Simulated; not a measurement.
Born–Oppenheimer molecular dynamics of F3H5Si2 (10 atoms, charge 0, multiplicity 1). It starts at the highest image of a converged band. Of that band: Neighbouring images differ by up to 1.7 eV, so the band resolves the path poorly. A vibrational analysis at the climbing image gives one clearly imaginary mode, 1061i cm⁻¹: a first-order saddle point.

Computed with an electronic-structure code, RKS PBE0-D4/def2-SVP.

```yaml
ensemble: NVE (velocity Verlet)
time_step: 0.5 fs
steps_asked: 200
starting_velocities_drawn_for: 300 K
seed: 3963
```

First frame:

```xyz
10
Properties=species:S:1:pos:R:3
Si -0.302 -0.001 0.050
Si -0.026 0.008 2.606
H -1.123 -0.084 3.620
H 0.877 -1.165 2.743
H 0.672 1.313 2.730
F 1.323 0.140 0.257
F -0.621 1.431 -0.615
H -0.372 -1.199 -0.800
F -2.138 -0.201 0.492
H -1.405 -0.126 1.420
```

Q: What does the run give?

A: The run went to its last step.

```
steps done                                               : 200
time covered                                             : 100 fs
mean temperature over the second half                    : 2222 K
spread of the potential energy over the second half      : 16.3 meV per atom
mean potential energy of the second half above the start : -198.7 meV per atom
```

The conserved energy stayed within 0.098 meV per atom of its start (net change -0.047 meV per atom), so the integration is sound. The kinetic energy rose, since the run started high on the potential surface and went downhill. It ends in pieces (F3HSi + H4Si), so much of that is their flight and rotation, not heat. A run of 0.1 ps of so small a system gives no equilibrium averages. The orbitals stay closed-shell, which can raise the energy where a bond breaks towards radicals; this wasn't checked here.

Q: What happens to the structure?

A: Between its relaxed ends the band would form Si1–F9, Si2–H10 and break Si1–Si2, F9–H10. These pairs go: Si1–F9 1.90 → 1.62 Å, Si2–H10 1.82 → 1.46 Å, Si1–Si2 2.57 → 5.34 Å, F9–H10 1.18 → 5.51 Å. In the last frame they stand as after the step (other bonds may differ from the relaxed reactants and products). Also parted: Si1–H10 1.76 → 5.27 Å. It ends as F3HSi + H4Si. Pairs count as bonded within 1.25 times the sum of covalent radii (0.12 Å more for H–H). Another seed would give other details.

Q: How do temperature and energy run in time?

A: 
| time (fs) | T (K) | potential energy less start (eV) | conserved less start (meV/atom) |
| --- | --- | --- | --- |
| 0 | 300 | 0.000 | 0.00 |
| 3 | 248 | 0.055 | 0.04 |
| 6 | 226 | 0.077 | 0.02 |
| 9 | 210 | 0.094 | 0.05 |
| 12 | 308 | -0.007 | 0.06 |
| 15 | 514 | -0.222 | -0.06 |
| 18 | 560 | -0.268 | 0.07 |
| 21 | 729 | -0.444 | -0.04 |
| 24 | 931 | -0.653 | -0.02 |
| 27 | 1186 | -0.916 | 0.01 |
| 30 | 1339 | -1.074 | -0.04 |
| 33 | 1364 | -1.099 | 0.05 |
| 36 | 1558 | -1.300 | 0.03 |
| 39 | 1855 | -1.608 | -0.05 |
| 42 | 1965 | -1.721 | 0.05 |
| 45 | 2161 | -1.925 | -0.08 |
| 48 | 2129 | -1.891 | 0.03 |
| 51 | 2176 | -1.940 | 0.03 |
| 54 | 2337 | -2.107 | -0.04 |
| 57 | 2393 | -2.163 | 0.05 |
| 60 | 2539 | -2.316 | -0.08 |
| 63 | 2417 | -2.189 | 0.03 |
| 66 | 2362 | -2.133 | 0.02 |
| 69 | 2368 | -2.139 | -0.06 |
| 72 | 2205 | -1.969 | 0.07 |
| 75 | 2247 | -2.014 | -0.07 |
| 78 | 2095 | -1.856 | 0.02 |
| 81 | 1994 | -1.751 | 0.04 |
| 84 | 2040 | -1.799 | -0.05 |
| 87 | 1969 | -1.725 | 0.08 |
| 90 | 2139 | -1.903 | -0.08 |
| 93 | 2107 | -1.868 | 0.02 |
| 96 | 2124 | -1.886 | 0.03 |
| 99 | 2260 | -2.028 | -0.06 |

The run took 7.5 min on 2 threads of Arm Neoverse V2, on a shared host, peak memory 0.22 GiB.
